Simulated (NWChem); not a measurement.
Molecule: C2H3FO2Si; SMILES O=C1O[SiH2][C@H]1F

```xyz
9

O     -1.1984     1.7316    -0.1102
C     -0.6890     0.6766     0.0729
O     -1.2990    -0.5438    -0.0261
Si     0.1738    -1.4486    -0.0827
C      0.7604     0.2915     0.4268
F      1.7269     1.0066    -0.1928
H      0.5075    -1.9095    -1.4529
H      0.1918    -2.5497     0.9125
H      0.8754     0.3692     1.5250
```
Atoms are numbered in this order, from 1.

Results from NWChem. Structure relaxed at the PBE0/def2-SVP level. Hybrids' shares of exact exchange are those that their runs print; pure functionals count as 0. The functionals differ in more than this share.

```csv
row,share of exact exchange,orbital gap (eV)
PBE/def2-TZVP,0.00,4.85
BLYP/def2-TZVP,0.00,4.86
TPSSh/def2-TZVP,0.10,6.02
B3LYP/def2-TZVP,0.20,6.73
PW6B95/def2-TZVP,0.28,withheld
```

### Question
Fit a straight line of the last column on the one before it, predict the withheld value, and compare with the run.

### Answer

1. Means of the 4 shown rows: x = 0.075, y = 5.615. Slope Σ(x − x̄)(y − ȳ)/Σ(x − x̄)² = 0.2635/0.02750 = 9.582; intercept 4.896.
2. The shown rows scatter about the line by 0.097 (root mean square); the largest residual is +0.17, at TPSSh/def2-TZVP.
3. At x = 0.28 (PW6B95/def2-TZVP; beyond the shown range) the line gives 7.58.
4. The run gives 7.33, -0.25 from the line, 2.6 times the scatter.
